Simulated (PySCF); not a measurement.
**Excitation energy of Rn by level of theory**

Rn [Rn] (1S) → Rn [Xe] 4f14 5d10 6s1 6p6 7s1 (3S), as a difference of total energies. Calculation: PySCF 2.14, in aug-cc-pV5Z-PP with ECP60MDF; a scalar-relativistic core potential. The calculations carry no spin-orbit coupling.

```
method  excitation energy (eV)
   UHF                  24.454
   M06                  22.521
  BP86                  22.333
  BLYP                  22.170
```

The upper state lies above the first ionisation limit, where it may autoionise and the basis confines it. A Rydberg-like electron needs more diffuse functions than a valence basis has.

The promoted electron is Rydberg-like, and one or two diffuse shells describe it only roughly, which tends to raise the upper state.
